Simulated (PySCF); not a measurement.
Input of a response calculation (the driver script's job line, then coordinates in Å):

```
{"job": {"kind": "uv", "xc": "CAM-B3LYP", "basis": "def2-SVPD", "nstates": 8, "ntriplets": 3}, "charge": 0, "multiplicity": 1}
C     -2.061477     0.244714     0.572987
C     -1.092319    -0.087190    -0.552881
C     -0.008575    -1.058832    -0.102102
As     1.069061    -0.373400     1.425008
C      2.093063     0.978503     0.417088
H     -2.522422    -0.663580     0.957006
H     -2.845843     0.912152     0.223111
H     -1.529984     0.732186     1.393586
H     -0.627691     0.835669    -0.913527
H     -1.646443    -0.521142    -1.391163
H      0.661194    -1.277575    -0.939303
H     -0.470855    -2.001961     0.204156
H      2.114665    -1.451237     1.268528
H      2.385995     0.605863    -0.563316
H      1.486074     1.874801     0.286015
H      2.987958     1.259975     0.970881
```

Output (SCF cycles cut):

```
converged SCF energy = -2394.5523809241

Static polarisability (au): isotropic 81.574, principal 74.184 78.801 91.738

Singlet excitations
state   eV       nm        f      main configurations
  1   6.1573    201.4   0.04620   H->L 0.88
  2   6.4432    192.4   0.10635   H->L+1 0.85
  3   6.8767    180.3   0.14540   H->L+2 0.62, H->L+4 0.25, H->L+3 0.09
  4   7.5041    165.2   0.04107   H->L+4 0.48, H->L+3 0.18, H->L+2 0.09
  5   7.6836    161.4   0.02241   H->L+3 0.51, H->L+2 0.24, H->L+4 0.11
  6   7.8416    158.1   0.02076   H-1->L 0.60, H->L+5 0.22
  7   8.0596    153.8   0.00793   H->L+5 0.40, H-1->L 0.23, H->L+6 0.12
  8   8.2580    150.1   0.00447   H->L+6 0.59, H->L+5 0.11

Triplet excitations (Tamm-Dancoff, eV): 5.2992 5.4217 6.4395
```

Level of theory: PySCF, TDDFT CAM-B3LYP/def2-SVPD, vertical, gas phase, core orbitals frozen in the response. Isolated species at its GFN2-xTB geometry (one conformer only). Relativistic effects, spin–orbit coupling among them, are left out although an element past zinc is present.

Task: Which orbital energies lie behind H and L?

Result: HOMO -8.00 eV and LUMO 1.11 eV, a gap of 9.11 eV; state 1 differs from that by -2.95 eV.

Task: What is the gap between the lowest singlet and the lowest triplet?

Result: 6.1573 − 5.2992 = 0.8581 eV (full response against Tamm–Dancoff).

Task: What share of the summed oscillator strength falls to the strongest level in this window?

Result: State 3 at 180 nm: 0.1454 of 0.3946, or 37%.

Task: How many basis functions and electrons does this run hold?

Result: 206 basis functions for 68 electrons in 34 doubly occupied orbitals.

Task: What is the polarisability anisotropy, √(½[(α1 − α2)² + (α2 − α3)² + (α3 − α1)²])?

Result: 15.76 au.

Task: Write the structure that the coordinates describe.

Result: `CCC[AsH]C` (C4H11As), point group C1.

H and L stand for HOMO and LUMO.

Conformer computed: `[CH3:1][CH2:2][CH2:3][AsH:4][CH3:5]`: C1–C2–C3–As4 -59°, C2–C3–As4–C5 -73°.

Time and hardware: the TDDFT CAM-B3LYP/def2-SVPD run behind this (16 atoms in its input) needed 42 s of wall time on one thread (processor not recorded).
